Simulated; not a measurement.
C2H5FSSi can be A, `F/C(S)=C\[SiH3]`, or B, `F/C=C(\[SiH3])S`.

Isolated molecules relaxed with PBE0-D4/def2-TZVP; ΔE leaves out vibrations. CCSD(T)/CBS is the MP2 limit (def2-TZVPP, def2-QZVPP) plus CCSD(T) − MP2 in def2-TZVPP, frozen cores. Double bonds are as drawn, so ΔE can hold a change between cis and trans. Functionals use def2-TZVPP. B3LYP here is the variant with VWN-RPA as its local correlation; programs differ in this. One conformer a species, not always the lowest.

Problem. Which isomer does CCSD(T)/CBS put lower? Give the gap. (Best estimate.)

Solution. Computed: A, by 2.7 kcal/mol.

Problem. Give E(B) − E(A) in kcal/mol with B2PLYP, CCSD(T)/def2-TZVPP, B3LYP, CCSD/def2-TZVPP, r2SCAN-D4, PBE0-D4, HF/def2-TZVPP. (Best estimate.)

Solution. Computed: B2PLYP 3.4, CCSD(T)/def2-TZVPP 2.8, B3LYP 3.7, CCSD/def2-TZVPP 2.9, r2SCAN-D4 4.0, PBE0-D4 3.4, HF/def2-TZVPP 3.7. None reverses the order clearly.

Largest T1 diagnostic: 0.013.

In def2-TZVPP, CCSD(T) changes the Hartree–Fock value by −0.9 kcal/mol (the triples alone add −0.1 kcal/mol) and MP2 changes it by −0.7 kcal/mol.

Wall times of runs on species here (10 atoms): PBE0-D4/def2-TZVPP single point (2 runs), 2.6 to 3.4 s each; PBE0-D4/def2-TZVP vibrational analysis, 2.9 min. They ran on 4 threads of Arm Neoverse V2 (where recorded). Some hosts were shared, and the program was a development build.
